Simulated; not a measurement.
Task: Successive ionisation energies (eV) of one element, from differences of total energies of ions in their ground configurations, starting at charge 0: 6.127, 10.116, 19.429, 32.957, 48.022, 64.335, 89.858, 103.45, 117.38, 131.63, 145.29, 179.44, 196.05, 236.89, 255.05, 354.49, 381.47, 408.90, 436.77, 465.05, 493.74, 534.69. Calculated with a radial shooting solver on a logarithmic mesh with Libxc functionals: Dirac Kohn-Sham, exchange-only PBE, spin-unpolarised, spherical densities, finite nucleus; open shells fill j = l - 1/2 first; Fermi nuclear charge, rms radius 5.7436 fm. Which element is it?

Result: Neptunium (Z = 93). The first species listed is Np in [Rn] 5f4 6d1 7s2, the last Np21+ in [Xe] 4f14 5d4.

Timing: 23 timed runs behind this needed 0.13 to 2.9 s of wall time each (median 0.16 s), on one thread (processor not recorded).
